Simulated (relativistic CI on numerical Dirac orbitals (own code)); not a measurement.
Electric-dipole lines of Ts⁵⁵⁺

Method of calculation: Dirac-Coulomb-Breit CI, KLI orbitals optimised for each configuration, a model potential for QED, unscaled Slater integrals (own radial code, finite nucleus).

Configurations in the expansion (outside the closed core [Kr]): 4d¹⁰4f¹⁴5s², 4d¹⁰4f¹⁴5s5p, 4d¹⁰4f¹⁴5s5d, 4d¹⁰4f¹⁴5s5f, 4d¹⁰4f¹⁴5s5g, 4d¹⁰4f¹³5s²5p, 4d¹⁰4f¹⁴5p5d, 4d¹⁰4f¹⁴5s6s, 4d¹⁰4f¹³5s²5d, 4d¹⁰4f¹⁴5p5g, 4d¹⁰4f¹⁴5d5f, 4d¹⁰4f¹⁴5s6p, 4d⁹4f¹⁴5s²5p, 4d¹⁰4f¹³5s²5f, 4d¹⁰4f¹⁴5s6d, 4d¹⁰4f¹³5s²6s, 4d¹⁰4f¹⁴5p², 4d¹⁰4f¹³5p³, 4d¹⁰4f¹⁴5d², 4d¹⁰4f¹³5p5d², 4d¹⁰4f¹⁴5f², 4d¹⁰4f¹³5p5f², 4d¹⁰4f¹⁴5p5f, 4d¹⁰4f¹³5p²5f, 4d¹⁰4f¹⁴5g², 4d¹⁰4f¹³5p5g², 4d¹⁰4f¹⁴5d5g, 4d¹⁰4f¹³5p5d5g. Double excitations out of closed p, d and f shells are left out; levels of such configurations are missing from the list, as are those of other unlisted configurations, and high levels can miss mixing partners. These lack a partner that the ground configuration has and come out too high: 4d¹⁰4f¹³5s²5d, 4d⁹4f¹⁴5s²5p, 4d¹⁰4f¹³5s²6s, 4d¹⁰4f¹³5s²5f.

| λ vac (nm) | Lower | Upper | A (s⁻¹) | log gf | S velocity/length |
| --- | --- | --- | --- | --- | --- |
| 2.1099 | 4d¹⁰4f¹³5s²5p ³D3 [7] | 4d⁹4f¹⁴5s²5p ³P°2 [44] | 1.53e+13 | 0.71 | 0.91 |
| 2.1216 | 4d¹⁰4f¹³5s²5p ³G4 [8] | 4d⁹4f¹⁴5s²5p ³F°3 [43] | 8.03e+12 | 0.58 | 0.92 |
| 2.1510 | 4d¹⁰4f¹³5s²5p ³D3 [7] | 4d¹⁰4f¹³5s²5d ³G°4 [42] | 4.13e+12 | 0.41 | 0.98 |
| 2.1537 | 4d¹⁰4f¹³5s²5p ³G4 [8] | 4d¹⁰4f¹³5s²5d ³G°4 [42] | 5.71e+12 | 0.55 | 1.00 |
| 2.1657 | 4d¹⁰4f¹³5s²5p ³G3 [9] | 4d¹⁰4f¹³5s²5d ³H°4 [47] | 9.77e+12 | 0.79 | 0.99 |
| 2.1676 | 4d¹⁰4f¹³5s²5p ³G4 [8] | 4d¹⁰4f¹³5s²5d ³H°5 [41] | 9.77e+12 | 0.88 | 0.99 |
| 2.1867 | 4d¹⁰4f¹⁴5p² ¹D2 [12] | 4d¹⁰4f¹⁴5p5d ³F°3 [64] | 7.52e+12 | 0.58 | 1.13 |
| 2.1896 | 4d¹⁰4f¹⁴5p² ³P0 [4] | 4d¹⁰4f¹⁴5p5d ³D°1 [18] | 1.23e+13 | 0.43 | 1.13 |
| 2.1925 | 4d¹⁰4f¹⁴5s5p ³P°1 [3] | 4d¹⁰4f¹⁴5s5d ³D2 [14] | 1.11e+13 | 0.60 | 1.00 |
| 2.2069 | 4d¹⁰4f¹⁴5p5d ³F°3 [20] | 4d¹⁰4f¹⁴5d² ¹G4 [110] | 8.18e+12 | 0.73 | 0.93 |
| 2.4452 | 4d¹⁰4f¹⁴5s5p ³P°2 [5] | 4d¹⁰4f¹⁴5p² ³P2 [33] | 6.40e+12 | 0.46 | 1.02 |
| 2.4617 | 4d¹⁰4f¹⁴5s² ¹S0 [1] | 4d¹⁰4f¹⁴5s5p ¹P°1 [6] | 8.91e+12 | 0.39 | 0.98 |
| 2.4699 | 4d¹⁰4f¹⁴5s5d ³D2 [14] | 4d¹⁰4f¹⁴5p5d ³F°3 [64] | 8.28e+12 | 0.72 | 1.12 |
| 2.4772 | 4d¹⁰4f¹⁴5s5p ³P°1 [3] | 4d¹⁰4f¹⁴5p² ¹D2 [12] | 4.64e+12 | 0.33 | 1.02 |
| 2.5108 | 4d¹⁰4f¹⁴5s5d ³D3 [15] | 4d¹⁰4f¹⁴5p5d ³F°4 [81] | 6.38e+12 | 0.73 | 1.13 |
| 2.5157 | 4d¹⁰4f¹⁴5s5p ¹P°1 [6] | 4d¹⁰4f¹⁴5p² ³P2 [33] | 6.61e+12 | 0.50 | 1.01 |
| 4.8649 | 4d¹⁰4f¹³5s²5p ³G5 [21] | 4d¹⁰4f¹³5s²5d ³H°6 [51] | 1.41e+12 | 0.81 | 0.95 |
| 4.8939 | 4d¹⁰4f¹⁴5s5p ³P°2 [5] | 4d¹⁰4f¹⁴5s5d ³D3 [15] | 1.36e+12 | 0.53 | 1.01 |
| 5.0326 | 4d¹⁰4f¹⁴5s5d ³D3 [15] | 4d¹⁰4f¹⁴5s5f ³F°4 [31] | 1.30e+12 | 0.65 | 0.99 |
| 5.0419 | 4d¹⁰4f¹⁴5s5p ¹P°1 [6] | 4d¹⁰4f¹⁴5s5d ¹D2 [16] | 1.20e+12 | 0.36 | 1.00 |

Terms are leading LS components. Brackets give the number of a level in order of energy, since labels repeat. The list gives strong lines, with weight on those to low levels, among the lowest 400 of 4541 levels, so that lines to higher ones, which can be the strongest, are missing. Levels whose partners in the same complex of configurations lie outside the list can be far off, and so can their lines. Rates are taken at the computed energies, electric ones in the length gauge. A velocity-to-length ratio far from 1 marks an uncertain rate.

At this charge energies of transitions that change n are usually good to better than 1 %, and those within a shell (Δn = 0) to a few per cent.

LS names give the leading component of a level, which can be under half, so a name can repeat, a term be missing and a line seem to break the LS rules.

Cost: the calculation behind this took 9.9 s of wall time on one thread of Intel Xeon Platinum 8259CL (Skylake/Cascade Lake). The host was shared with other jobs.
